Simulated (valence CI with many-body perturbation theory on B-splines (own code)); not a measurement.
Level structure of Lv³³⁺

Calculated by valence CI with perturbative core correlation (CI+MBPT): five valence electrons over a frozen Dirac-Fock core [Xe] 4f14 5d10, radial functions for each j: 7 s, 7 p, 7 d, 7 f, 4 g, 2 h, with the one-electron correlation potential Σ1, the two-electron term Σ2, the three-electron term Σ3, Breit, model QED; selected CI, second order for the rest (own B-spline code, finite nucleus).

No measured spectrum was set against this ion. As an estimate, large intervals hold to a few tenths of a per cent, small ones and those within an open d or f shell to about a per cent. Among the levels kept, up to 1000 cm⁻¹ of a level comes from second order outside the variational space, and about a tenth of that is noise between levels of different J, which matters for small intervals. The start configuration was taken from a lighter ion of the sequence.

Levels 1 to 45 of 210, with energies above the lowest level, (5f5/2^5) J=5/2. "Leading %" is the weight of the configuration and term that name the level; weights of strongly mixed levels are sums over their largest components and can fall short. In the jj column 3d3/2^4 stands for four electrons in 3d with j = 3/2. Lifetimes count E1, E2, E3, M1 and M2 decay at the calculated energies, and are blank where another channel may lead or the interval is too uncertain; long ones can be off by a factor of two.

```
No.  Configuration  Term     J  E (eV)  Leading %       g  Second component  Lifetime               Leading jj
  1            5f⁵   ⁴G°   5/2   0.000         35   0.750      21 % 5f⁵ ²F°                     5f5/2^5 (95 %)
  2            5f⁵   ⁶H°   7/2   8.669         41   0.974      37 % 5f⁵ ⁴G°   73.6 μs     5f5/2^4 5f7/2 (96 %)
  3            5f⁵   ⁶H°   5/2   9.340         31   0.916      15 % 5f⁵ ⁴D°   86.0 μs     5f5/2^4 5f7/2 (93 %)
  4            5f⁵   ⁴F°   3/2   9.777         37   0.845      32 % 5f⁵ ⁶F°    143 μs     5f5/2^4 5f7/2 (97 %)
  5            5f⁵   ⁶F°   1/2  10.739         38  -0.082      35 % 5f⁵ ⁴D°   36.0 ms     5f5/2^4 5f7/2 (92 %)
  6          5f⁴6s    ⁶I   7/2  11.365         46   0.609     37 % 5f⁴6s ⁴H    339 μs        5f5/2^4 6s (91 %)
  7            5f⁵   ²L°  15/2  11.530         29   0.992      22 % 5f⁵ ²K°               5f5/2^4 5f7/2 (98 %)
  8            5f⁵   ⁶H°   9/2  11.588         24   1.007      20 % 5f⁵ ²H°   2.90 ms     5f5/2^4 5f7/2 (89 %)
  9            5f⁵   ⁴I°  11/2  12.343         21   1.003      18 % 5f⁵ ²I°    240 ms     5f5/2^4 5f7/2 (93 %)
 10            5f⁵   ²K°  13/2  12.765         21   0.994      21 % 5f⁵ ⁴L°    103 ms     5f5/2^4 5f7/2 (92 %)
 11          5f⁴6s    ⁴H   9/2  13.180         22   0.942     21 % 5f⁴6s ⁶I   6.45 ms        5f5/2^4 6s (92 %)
 12            5f⁵   ⁶F°   7/2  13.236         19   1.078      17 % 5f⁵ ²G°    738 μs     5f5/2^4 5f7/2 (83 %)
 13            5f⁵   ²G°   9/2  14.551         17   1.085      17 % 5f⁵ ⁴G°   2.36 ms     5f5/2^4 5f7/2 (85 %)
 14          5f⁴6s    ⁴F   3/2  14.653         43   0.583     17 % 5f⁴6s ⁶G   6.79 μs        5f5/2^4 6s (96 %)
 15          5f⁴6s    ⁴F   5/2  15.333         23   1.142     16 % 5f⁴6s ⁴D   10.4 μs        5f5/2^4 6s (95 %)
 16            5f⁵   ⁴P°   5/2  15.336         18   1.256      17 % 5f⁵ ²D°    457 μs     5f5/2^4 5f7/2 (87 %)
 17            5f⁵   ⁴G°  11/2  16.070         23   1.107      23 % 5f⁵ ²H°   5.70 ms     5f5/2^4 5f7/2 (85 %)
 18            5f⁵   ⁴P°   3/2  16.454         27   1.513      19 % 5f⁵ ²P°   2.51 ms     5f5/2^4 5f7/2 (93 %)
 19            5f⁵   ⁶H°   9/2  19.275         35   1.028      18 % 5f⁵ ⁴I°   37.1 μs   5f5/2^3 5f7/2^2 (90 %)
 20            5f⁵   ⁶F°   5/2  19.651         33   0.915      24 % 5f⁵ ²F°   33.0 μs   5f5/2^3 5f7/2^2 (94 %)
 21            5f⁵   ⁴F°   3/2  20.355         48   0.756      32 % 5f⁵ ⁶F°   50.5 μs   5f5/2^3 5f7/2^2 (95 %)
 22            5f⁵   ⁴M°  15/2  20.457         35   1.062      31 % 5f⁵ ⁴I°   83.4 μs   5f5/2^3 5f7/2^2 (97 %)
 23            5f⁵   ⁶H°  11/2  20.458         42   1.044      26 % 5f⁵ ⁴K°   74.9 μs   5f5/2^3 5f7/2^2 (87 %)
 24            5f⁵   ²G°   7/2  20.494         21   1.049      21 % 5f⁵ ⁶F°   46.4 μs   5f5/2^3 5f7/2^2 (85 %)
 25            5f⁵   ²P°   1/2  20.667         52   0.218      42 % 5f⁵ ⁶F°   49.9 μs   5f5/2^3 5f7/2^2 (92 %)
 26            5f⁵   ⁴L°  13/2  20.923         32   1.053      31 % 5f⁵ ⁶H°   91.4 μs   5f5/2^3 5f7/2^2 (91 %)
 27          5f⁴6s    ⁴P   1/2  20.981         46   2.407     26 % 5f⁴6s ⁶D    727 μs        5f5/2^4 6s (92 %)
 28          5f⁴6s    ⁶I  11/2  21.088         57   1.044     19 % 5f⁴6s ⁴H   61.1 μs  5f5/2^3 5f7/2 6s (92 %)
 29          5f⁴6s    ⁶I   9/2  21.135         54   0.918     11 % 5f⁴6s ²H   31.0 μs  5f5/2^3 5f7/2 6s (87 %)
 30            5f⁵   ⁴D°   7/2  21.313         27   1.270      18 % 5f⁵ ⁶P°    316 μs     5f5/2^4 5f7/2 (75 %)
 31            5f⁵   ⁴M°  17/2  21.455         53   1.020      20 % 5f⁵ ⁴L°    108 μs   5f5/2^3 5f7/2^2 (99 %)
 32            5f⁵   ²D°   5/2  21.834         16   1.155      16 % 5f⁵ ⁴P°   45.4 μs   5f5/2^3 5f7/2^2 (85 %)
 33            5f⁵   ⁴G°   7/2  22.086         36   1.001      14 % 5f⁵ ⁴H°   83.1 μs   5f5/2^3 5f7/2^2 (88 %)
 34          5f⁴6s    ⁶F   1/2  22.147         65  -0.372     31 % 5f⁴6s ⁴D   71.5 μs  5f5/2^3 5f7/2 6s (96 %)
 35            5f⁵   ⁶F°   9/2  22.283         31   1.090      22 % 5f⁵ ⁴I°   63.7 μs   5f5/2^3 5f7/2^2 (83 %)
 36          5f⁴6s    ⁴G   7/2  22.405         26   0.923     26 % 5f⁴6s ⁶I   19.2 μs  5f5/2^3 5f7/2 6s (90 %)
 37            5f⁵   ⁴P°   3/2  22.811         36   1.578      22 % 5f⁵ ⁶P°    111 μs   5f5/2^3 5f7/2^2 (93 %)
 38            5f⁵   ⁴L°  15/2  22.899         48   1.007      22 % 5f⁵ ⁴K°    157 μs   5f5/2^3 5f7/2^2 (96 %)
 39            5f⁵   ⁴H°   9/2  22.909         33   1.031      24 % 5f⁵ ⁴G°   93.5 μs   5f5/2^3 5f7/2^2 (93 %)
 40          5f⁴6s    ⁶F   3/2  22.943         35   0.773     24 % 5f⁴6s ⁶G   5.17 μs  5f5/2^3 5f7/2 6s (96 %)
 41            5f⁵   ²N°  19/2  23.252         36   1.031      29 % 5f⁵ ⁴M°   22.3 ms   5f5/2^3 5f7/2^2 (95 %)
 42          5f⁴6s    ⁶G   5/2  23.328         40   0.896     27 % 5f⁴6s ⁴G   14.5 μs  5f5/2^3 5f7/2 6s (97 %)
 43            5f⁵   ⁴I°  11/2  23.352         24   1.025      23 % 5f⁵ ²H°    173 μs   5f5/2^3 5f7/2^2 (94 %)
 44          5f⁴6s    ⁴K  13/2  23.413         34   1.022     28 % 5f⁴6s ⁶I   46.9 μs  5f5/2^3 5f7/2 6s (89 %)
 45            5f⁵   ²N°  21/2  23.425         46   1.033      33 % 5f⁵ ²O°    43.3 s   5f5/2^3 5f7/2^2 (98 %)
```

Where two levels of one J and parity lie close, their mixing, g and order are uncertain.

The ionisation energy to 5f⁴ ⁵I4 of the next ion comes out as 990.52 eV. All 210 levels together are meant to be complete up to 39.571 eV.

Time and hardware: the calculation behind this took 40 min (wall time) on one thread of Arm Neoverse N1. The host was shared with other jobs, which can slow a run.
